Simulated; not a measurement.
## Molecular dynamics of Al18SiH2

The input (input.yaml):

```yaml
crystal:
  lattice:
    - [12.15, 0.0, 0.0]
    - [0.0, 5.727565, 0.0]
    - [0.0, 0.0, 16.863782]
  atoms:
    - { symbol: Al, position: [0.0, 0.0, 0.0592987] }
    - { symbol: Al, position: [0.3333333, 0.0, 0.0592987] }
    - { symbol: Al, position: [0.6666667, 0.0, 0.0592987] }
    - { symbol: Al, position: [0.0, 0.5, 0.0592987] }
    - { symbol: Al, position: [0.3333333, 0.5, 0.0592987] }
    - { symbol: Al, position: [0.6666667, 0.5, 0.0592987] }
    - { symbol: Al, position: [0.1666667, 0.25, 0.1442079] }
    - { symbol: Al, position: [0.5, 0.25, 0.1442079] }
    - { symbol: Al, position: [0.8333333, 0.25, 0.1442079] }
    - { symbol: Al, position: [0.1666667, 0.75, 0.1442079] }
    - { symbol: Al, position: [0.5, 0.75, 0.1442079] }
    - { symbol: Al, position: [0.8333333, 0.75, 0.1442079] }
    - { symbol: Al, position: [0.0, 0.0, 0.2291172] }
    - { symbol: Al, position: [0.3333333, 0.0, 0.2291172] }
    - { symbol: Al, position: [0.6666667, 0.0, 0.2291172] }
    - { symbol: Al, position: [0.0, 0.5, 0.2291172] }
    - { symbol: Al, position: [0.3333333, 0.5, 0.2291172] }
    - { symbol: Al, position: [0.6666667, 0.5, 0.2291172] }
    - { symbol: Si, position: [0.5527617, 0.3255858, 0.4767255] }
    - { symbol: H, position: [0.6507987, 0.2904811, 0.5304501] }
    - { symbol: H, position: [0.4547247, 0.3606905, 0.5304501] }
basis:
  ecutwfc: 420.0
kpoints:
  mp_grid: { grid: [1, 2, 1] }
hamiltonian:
  xc: pbe
  pseudopotentials: { kind: paw, paw: { folder: soft_1 } }
scf:
  occupations: { method: fermi_dirac, width: 0.15 }
  lower_state_search: "off"
  max_iter: 55
md:
  timestep: 5.0
  n_steps: 200
  ensemble: nve
  initial_velocities: zero
  seed: 373529
  initial_site_velocities:
    - { site: 18, velocity: [0.036392, 0.0, -0.04337] }
    - { site: 19, velocity: [0.036392, 0.0, -0.04337] }
    - { site: 20, velocity: [0.036392, 0.0, -0.04337] }
  constraints: [{ sites: [0, 1, 2, 3, 4, 5] }]
```

Run as:

```bash
$ dft run input.yaml --threads 1 --pin off --max-ram 3072MiB --backend cpu --events-out ev --progress --plain --runs-dir out
```

It starts from an unrelaxed structure (largest force component 1.48 eV/Å).

Output, in part (step lines):

```
md step     0: t =     0.00 fs  T =  2578.7 K  F+E_penalty+E_count = -10330.10131729 eV  E_kin = 4.999919 eV  conserved = -10325.10139795 eV  (11 SCF iters)
md step     1: t =     5.00 fs  T =  2637.1 K  F+E_penalty+E_count = -10330.23060598 eV  E_kin = 5.113145 eV  conserved = -10325.11746121 eV  (9 SCF iters)
md step     2: t =    10.00 fs  T =  2697.2 K  F+E_penalty+E_count = -10330.35645315 eV  E_kin = 5.229666 eV  conserved = -10325.12678752 eV  (9 SCF iters)
md step     3: t =    15.00 fs  T =  2735.3 K  F+E_penalty+E_count = -10330.40321261 eV  E_kin = 5.303429 eV  conserved = -10325.09978335 eV  (9 SCF iters)
md step     4: t =    20.00 fs  T =  2871.9 K  F+E_penalty+E_count = -10330.66293616 eV  E_kin = 5.568251 eV  conserved = -10325.09468506 eV  (8 SCF iters)
md step     5: t =    25.00 fs  T =  3125.1 K  F+E_penalty+E_count = -10331.17235703 eV  E_kin = 6.059303 eV  conserved = -10325.11305450 eV  (8 SCF iters)
md step     6: t =    30.00 fs  T =  3409.2 K  F+E_penalty+E_count = -10331.72430578 eV  E_kin = 6.610043 eV  conserved = -10325.11426247 eV  (9 SCF iters)
md step     7: t =    35.00 fs  T =  3701.0 K  F+E_penalty+E_count = -10332.31091402 eV  E_kin = 7.175807 eV  conserved = -10325.13510689 eV  (8 SCF iters)
[... lines left out ...]
md step   119: t =   595.00 fs  T = 13738609.7 K  F+E_penalty+E_count = -10282.22089434 eV  E_kin = 26637.790151 eV  conserved = 16355.56925657 eV  (17 SCF iters)
md step   120: t =   600.00 fs  T = 13703783.8 K  F+E_penalty+E_count = -10294.83902165 eV  E_kin = 26570.266248 eV  conserved = 16275.42722645 eV  (12 SCF iters)
md step   121: t =   605.00 fs  T = 13658315.0 K  F+E_penalty+E_count = -10304.48510591 eV  E_kin = 26482.106812 eV  conserved = 16177.62170632 eV  (11 SCF iters)
md step   122: t =   610.00 fs  T = 13664223.0 K  F+E_penalty+E_count = -10302.50441079 eV  E_kin = 26493.561839 eV  conserved = 16191.05742829 eV  (10 SCF iters)
```

The steps, from the saved trajectory:

```
time (fs)     T (K)  potential energy less start (eV)  conserved less start (meV/atom)
      0.0      2579                             0.000                             0.00
     20.0      2872                            -0.562                             0.32
     40.0      3867                            -2.576                            -3.77
     60.0      3935                            -2.683                            -2.56
     80.0      3119                            -0.988                             2.85
    100.0      2395                             0.398                             1.96
    120.0      2088                             1.170                            10.45
    140.0   1397630                            16.033                        129566.57
    160.0   1422292                             7.520                        131438.22
    180.0   1443550                            10.000                        133519.04
    200.0   1445665                            22.723                        134320.15
    220.0   1194078                            15.712                        110757.64
    240.0   1653256                            19.147                        153316.46
    260.0   1665634                            21.040                        154549.40
    280.0  12355650                            17.007                       1141351.27
    300.0  12422582                            32.294                       1148258.96
    320.0  12507491                            18.551                       1155444.05
    340.0  12452443                            18.509                       1150359.57
    360.0  12344840                            24.241                       1140697.68
    380.0  12133955                            27.906                       1121401.45
    400.0  11946988                            24.961                       1103998.90
    420.0  12352812                            43.238                       1142338.34
    440.0   6718772                            29.955                        621522.91
    460.0   6680139                            26.406                        617787.05
    480.0   8518744                            63.718                        789319.53
    500.0   9679372                            44.810                        895578.34
    520.0  13006567                            41.302                       1202606.40
    540.0  13158017                            42.300                       1216637.13
    560.0  13037749                            69.202                       1206813.97
    580.0  12061054                            41.341                       1115310.44
    600.0  13703784                            35.262                       1266691.84
```

The run was cut off at its time limit. The conserved energy changed by up to 1.3e+06 meV per atom, so the integration failed: the time step of 5 fs is too long for the fastest motions that this run met, and the later frames carry no physical meaning.

Mean squared displacements from the first frame to the last: Al 557.24 Å², Si 306.63 Å², H 16251724.24 Å².

Last frame:

```xyz
21
Lattice="12.1500 0.0000 0.0000 0.0000 5.7276 0.0000 0.0000 0.0000 16.8638" Properties=species:S:1:pos:R:3
Al 0.000 0.000 1.000
Al 4.050 0.000 1.000
Al 8.100 0.000 1.000
Al 0.000 2.864 1.000
Al 4.050 2.864 1.000
Al 8.100 2.864 1.000
Al -43.292 27.732 48.627
Al 2.198 0.832 8.893
Al 10.206 -5.573 10.392
Al 0.778 12.155 -4.330
Al -0.120 -18.345 6.288
Al 5.729 16.596 28.057
Al 11.213 1.841 29.661
Al 0.433 -10.660 8.705
Al -0.987 -8.076 10.538
Al 10.052 -12.976 23.005
Al 17.676 -5.712 19.665
Al 20.774 28.414 21.227
Si 5.141 3.579 25.395
H -944.492 -1251.890 4987.592
H 1427.166 1755.195 -369.923
```

Time of the run: 47 min on 1 thread of AMD EPYC 9R45 96-Core Processor (Zen 5), on a shared host, peak memory 1.2 GiB.
